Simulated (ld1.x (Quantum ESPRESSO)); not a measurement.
## Nd: excitation energies, all-electron against ultrasoft

```json
{"Element": "neodymium", "Generator": "ld1.x (Quantum ESPRESSO) 7.5", "Type": "ultrasoft", "Functional": "PBE", "Relativity": "scalar-relativistic", "Frozen core": "[Kr] 4d10 4f3", "Valence charge": "11", "Reference configuration": "5s2 5p6 5d1 6s2 6p0", "Partial waves": "5s (bound): rcut 2.80, rcutus 2.95 bohr; 6s (bound): rcut 2.80, rcutus 2.95 bohr; 5p (bound): rcut 2.40, rcutus 2.50 bohr; 6p (bound, empty): rcut 2.40, rcutus 2.50 bohr; 5d (bound): rcut 2.00, rcutus 2.65 bohr; 5d channel at 0.9 Ry: rcut 2.00, rcutus 2.65 bohr", "Local potential": "all-electron potential smoothed inside 2.70 bohr (lloc = -1)", "Core correction": "a·sin(br)/r model core inside 1.90 bohr", "Augmentation charge": "built from norm-conserving waves at rcut, not smoothed further"}
```

Energies are relative to the spin-unpolarised reference configuration 5s2 5p6 5d1 6s2 6p0; without spin polarisation the order of configurations can differ from experiment.

Its overlap operator is not positive definite in a basis up to 400 Ry (lowest eigenvalue s -0.08, p -0.06), so the file is unfit for use: the generalised eigenproblem breaks down once the basis is large enough, and its test numbers describe a broken file.

```json
{"valence configuration": "5s2 5p6 5d1 6s1 6p0", "charge": "+1", "ΔE all-electron (eV)": "6.264", "error AE − PS (meV)": "+925"}
{"valence configuration": "5s2 5p6 5d1 6s0 6p0", "charge": "+2", "ΔE all-electron (eV)": "17.699", "error AE − PS (meV)": "+2751"}
{"valence configuration": "5s2 5p6 5d0 6s0 6p0", "charge": "+3", "ΔE all-electron (eV)": "37.197", "error AE − PS (meV)": "+2650"}
{"valence configuration": "5s2 5p6 5d2 6s1 6p0", "charge": "0", "ΔE all-electron (eV)": "1.150", "error AE − PS (meV)": "+1585"}
{"valence configuration": "5s2 5p6 5d1 6s1.5 6p0", "charge": "+0.5", "ΔE all-electron (eV)": "2.520", "error AE − PS (meV)": "+371"}
{"valence configuration": "5s2 5p5 5d1 6s2 6p0", "charge": "+1", "ΔE all-electron (eV)": "29.450", "error AE − PS (meV)": "-2275"}
{"valence configuration": "5s2 5p6 5d0 6s2 6p1", "charge": "0", "ΔE all-electron (eV)": "2.189", "error AE − PS (meV)": "-1551"}
```

These tests converged, but a pseudo level misses the all-electron one widely, so the file describes the atom poorly there or has found another state: 5s2 5p6 5d1 6s0 6p0: empty 6s by 2.4 eV; 5s2 5p6 5d0 6s0 6p0: empty 6s by 3.4 eV; 5s2 5p5 5d1 6s2 6p0: 5p by 2.7 eV; 5s2 5p6 5d0 6s2 6p1: 5p by 2.8 eV (a node warning on the way).

A Bessel basis up to 400 Ry misses an occupied level by 0.08 Ry, so cutoffs and ghosts were not judged.  The potential misses its own reference levels by up to 1.8 eV, so it is not fit for use.

Run time: the run behind this took 2.5 s of wall time on one thread (processor not recorded).
